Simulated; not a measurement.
The gradient vanishes at this geometry of [SnH4]+ (point group C3v).

```xyz
5

Sn    -0.0618     0.2764     0.3032
H     -1.1671     1.1590    -0.6444
H      0.2744    -1.2266    -1.3457
H     -0.6279    -0.9265     1.3668
H      1.5825     0.7179     0.3202
```
Charge +1, spin multiplicity 2.

Task: Is this stationary point a minimum or a saddle point for PBE-D3(BJ)/def2-TZVP with def2 ECPs, unrestricted? Give the evidence from the Hessian.

Result: Minimum. Vibrational wavenumbers (cm⁻¹): 206, 206, 581, 643, 646, 646 (the lowest ones). The finite-difference Hessian keeps the D3 coordination weights fixed. Another start of this set ends 133.2 kJ/mol lower at this level (H2Sn + H2, closest contact Sn···H 2.32 Å; Cs). At this point <S²> = 0.75. Spin–orbit coupling is left out, which matters for heavy atoms.
